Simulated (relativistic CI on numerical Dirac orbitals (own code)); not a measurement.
## U87+: sensitivity of the levels to the model

Base calculation: Dirac-Coulomb-Breit CI, orbitals from a KLI potential per configuration, model QED (radiative potential, 1s self-energy scaled to tabulated hydrogen-like ionisation energies), unscaled Slater integrals.

Configuration list (outside the closed core 1s2): 2s2 2p, 2s 2p2, 2p3, 2s2 3s, 2p2 3s, 2s2 3p, 2p2 3p, 2s2 3d, 2p2 3d, 2s 2p 3s, 2s 2p 3p, 2s 2p 3d, 2s2 4s, 2s2 4p, 2s2 4d, 2s2 4f. Levels of other configurations are missing.

The lowest level and the first level of each name with at least 55 % of one term (blank where a level has no safe partner in the second run):

```
         Level  Base (eV)  Shift (eV)
2s2 2p 2P°_1/2        0.0         0.0
2s2 2p 2P°_3/2     4089.9     -4089.8
 2s 2p2 4P_3/2     4379.4     -4230.7
 2s 2p2 2D_5/2     4422.7            
 2s 2p2 2D_3/2     4528.5     -4256.5
 2s 2p2 2P_1/2     4528.7            
 2s 2p2 4P_5/2     8488.2            
 2s 2p2 2S_1/2     8638.7            
 2s 2p2 2P_3/2     8639.4     -8274.2
   2p3 4S°_3/2     8963.6            
   2p3 2D°_5/2     8984.4     -8435.7
   2p3 2P°_1/2     9067.3     -8449.7
 2s2 3s 2S_1/2    18041.2     -3078.1
2s2 3p 2P°_1/2    18170.3     -3122.9
```

At this charge energies of transitions that change n are usually good to better than 1 %, and those within a shell (Δn = 0) to a few per cent.

Question: One thing was changed in a second run, which moved the levels as shown. Which?
A. QED terms removed
B. non-relativistic limit
C. only the first 3 configurations
D. Breit term removed
E. configuration mixing switched off

Answer: B. Non-relativistic limit. Without relativity the fine structure collapses and s electrons lose their extra binding.

LS names give the leading component of a level, which can be under half, so a name can repeat, a term be missing and a line seem to break the LS rules.

Of two timed runs behind this, the shorter took 0.14 s of wall time and the longer 0.38 s, on one thread (processor not recorded).
